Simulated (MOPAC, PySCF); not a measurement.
Series B-XY, Y = methyl, computed as singlets and as triplets. Gas-phase values, no solvent. One relaxed conformer stands for each flexible species; it need not be the lowest. Strings in code marks are SMILES.

Quantity: adiabatic spin-state energy, in eV. HF references are unrestricted for open shells and restricted for singlets. Semi-empirical values (MOPAC) are differences of heats of formation. Levels without diffuse functions put anions too high. All species here are anions: a triplet far above its singlet can lie above the neutral radical plus a free electron. It is then no bound state, and its energy depends on the basis set.

Level 1: PBE/6-31G* // B3LYP-D3(BJ)/def2-TZVPD (PySCF)
Level 2: HF/6-31G* // B3LYP-D3(BJ)/def2-TZVPD (PySCF)
Level 3: PM6 // B3LYP-D3(BJ)/def2-TZVPD (MOPAC)
Level 4: PM7 // B3LYP-D3(BJ)/def2-TZVPD (MOPAC)

| species | level 2 | level 3 | level 4 |
|---|---|---|---|
| `C[B-]C`: multiplicity 3 minus multiplicity 1 | -0.68 | -0.087 | 1.04 |
| `C[B-]Cl`: multiplicity 3 minus multiplicity 1 | -0.247 | 0.80 | 0.088 |
| `C[B-]F`: multiplicity 3 minus multiplicity 1 | 0.099 | 0.80 | 0.212 |
| `C=C[B-]C`: multiplicity 3 minus multiplicity 1 | -1.14 | -0.410 | 0.69 |
| `C[B-]N`: multiplicity 3 minus multiplicity 1 | 1.36 | 1.04 | 0.405 |
| `C[B-]O`: multiplicity 3 minus multiplicity 1 | 0.92 | 1.01 | 0.49 |
| `B[B-]C`: multiplicity 3 minus multiplicity 1 | -0.130 | 0.233 | 1.71 |

**Question.** What does level 1 give for each?

**Answer.** 
- `C[B-]C`: multiplicity 3 minus multiplicity 1: -0.098
- `C[B-]Cl`: multiplicity 3 minus multiplicity 1: 0.321
- `C[B-]F`: multiplicity 3 minus multiplicity 1: 0.63
- `C=C[B-]C`: multiplicity 3 minus multiplicity 1: -0.337
- `C[B-]N`: multiplicity 3 minus multiplicity 1: 1.98
- `C[B-]O`: multiplicity 3 minus multiplicity 1: 1.72
- `B[B-]C`: multiplicity 3 minus multiplicity 1: 0.67
